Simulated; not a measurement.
Relaxation of MgMeEt (C₃H₈Mg) with RKS PBE-D4/def2-SVP.

```sh
$ dft run in.yaml --threads 4 --pin off --events-out ev --progress --plain --max-ram 3916MiB
```

```yaml
crystal:
  periodic: [false, false, false]
  atoms:
    - {symbol: Mg, position_ang: [-0.274020, -0.397520, 0.749120]}
    - {symbol: C, position_ang: [-0.276260, -0.400160, 2.861460]}
    - {symbol: H, position_ang: [-0.713510, 0.520740, 3.250810]}
    - {symbol: H, position_ang: [0.737460, -0.490260, 3.255150]}
    - {symbol: H, position_ang: [-0.863550, -1.241300, 3.234040]}
    - {symbol: C, position_ang: [-0.266290, -0.365000, -1.389860]}
    - {symbol: C, position_ang: [0.551200, 0.778260, -1.992030]}
    - {symbol: H, position_ang: [-1.300270, -0.290210, -1.747680]}
    - {symbol: H, position_ang: [0.130180, -1.318600, -1.759200]}
    - {symbol: H, position_ang: [0.516380, 0.731530, -3.087150]}
    - {symbol: H, position_ang: [0.158160, 1.752150, -1.686280]}
    - {symbol: H, position_ang: [1.600510, 0.720360, -1.688370]}
basis:
  gaussian: {orbitals: def2-SVP}
hamiltonian: {xc: pbe, dispersion: d4}
scf: {omitted_lower_state_checks: [starts]}
output: {orbitals: {seedname: orbitals}}
relax: {f_tol: 0.02, max_steps: 100}
```

Run time 11 s (4 threads of Intel Xeon on a shared host).

Positions (Å) and forces (eV/Å) at steps 1, 2, 4 of 4:

```xyz
12
step=1 energy=-8673.0462 eV
Mg   -0.274   -0.398    0.749   -0.031   -0.034   -0.088
C    -0.276   -0.400    2.861    0.008    0.005   -0.847
H    -0.714    0.521    3.251   -0.251    0.524    0.297
H     0.737   -0.490    3.255    0.577   -0.053    0.298
H    -0.864   -1.241    3.234   -0.333   -0.477    0.296
C    -0.266   -0.365   -1.390    0.208    0.271    0.669
C     0.551    0.778   -1.992   -0.326   -0.459    0.117
H    -1.300   -0.290   -1.748   -0.529   -0.115   -0.168
H     0.130   -1.319   -1.759    0.057   -0.534   -0.169
H     0.516    0.732   -3.087    0.130    0.186   -0.567
H     0.158    1.752   -1.686   -0.073    0.573    0.082
H     1.601    0.720   -1.688    0.564    0.115    0.079
12
step=2 energy=-8673.1054 eV
Mg   -0.285   -0.408    0.752    0.016    0.025   -0.017
C    -0.283   -0.409    2.868   -0.015   -0.019   -0.335
H    -0.722    0.521    3.273   -0.072    0.151    0.105
H     0.741   -0.498    3.274    0.169   -0.016    0.104
H    -0.873   -1.255    3.264   -0.091   -0.131    0.113
C    -0.263   -0.361   -1.382    0.132    0.177    0.214
C     0.554    0.782   -2.016   -0.166   -0.232    0.088
H    -1.314   -0.310   -1.729   -0.153   -0.026   -0.083
H     0.118   -1.339   -1.739    0.024   -0.152   -0.082
H     0.530    0.754   -3.124    0.022    0.034   -0.174
H     0.176    1.778   -1.718   -0.031    0.166    0.034
H     1.620    0.744   -1.723    0.165    0.022    0.033
12
step=4 energy=-8673.1119 eV
Mg   -0.280   -0.396    0.753    0.004    0.007    0.005
C    -0.286   -0.412    2.864    0.001    0.001   -0.002
H    -0.726    0.518    3.288    0.001   -0.006   -0.002
H     0.740   -0.502    3.285   -0.006   -0.001   -0.003
H    -0.876   -1.261    3.272    0.000    0.001    0.003
C    -0.260   -0.357   -1.375    0.009    0.013   -0.010
C     0.553    0.780   -2.022   -0.009   -0.012    0.007
H    -1.316   -0.315   -1.730    0.004    0.000    0.000
H     0.116   -1.342   -1.737   -0.001    0.003    0.001
H     0.529    0.754   -3.136   -0.001   -0.001    0.003
H     0.180    1.785   -1.728    0.002   -0.004   -0.001
H     1.626    0.748   -1.734   -0.005    0.000   -0.001
```
